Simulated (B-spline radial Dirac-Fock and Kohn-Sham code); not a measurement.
Auger decay of the 4s hole in Cf³⁺

System: californium as Cf³⁺ in the configuration [Rn] 5f8 7p1 (not the ground configuration).

Level of theory: independent-particle radiative and Coulomb Auger rates from relativistic LDA hole-state orbitals, with Dirac-Fock energies; an atomic code on a B-spline grid. Kinetic energies are configuration averages from the vacuum level; the two-hole energies are estimated from single-hole states.

```tsv
transition	kinetic energy (eV)	width (meV)	share (%)
N1-N3O1	27.61	789	6.6
N1-N2P1	72.45	210	1.7
N1-N2P2	100.5	179	1.5
N1-N3O2	107.4	989	8.2
N1-N2P3	117.1	239	2.0
N1-N2O6	124.4	592	4.9
N1-N2O7	126.4	652	5.4
N1-N3O3	193.7	766	6.4
N1-N3O4	313.7	646	5.4
N1-N3O5	327.1	802	6.7
N1-N4O1	328.3	342	2.8
N1-N5O1	388.2	471	3.9
N1-N3P1	405.6	158	1.3
N1-N4O2	408.7	126	1.0
N1-N3P2	433.5	168	1.4
N1-N3P3	450.4	128	1.1
N1-N5O2	468.1	181	1.5
N1-N6N6	654.9	179	1.5
N1-N6N7	669.7	330	2.7
N1-N7N7	686.8	293	2.4
N1-N6O1	786.0	408	3.4
N1-N7O1	801.9	527	4.4
N1-N6O3	951.9	290	2.4
N1-N7O3	967.9	288	2.4
```

Coster-Kronig rates are the weakest part of this model and often come out 1.5 to 2.5 times too large. The listed channels hold 81 % of the non-radiative rate. Summed by principal shells, of 12.0 eV in all: NNO 73.4 %, NNP 12.3 %, NNN 9.4 %, NOO 3.9 %, NOP 0.7 %, NNQ 0.2 %.

Values without a named source are computed, but for edge energies of neutral atoms, which are taken from tables.
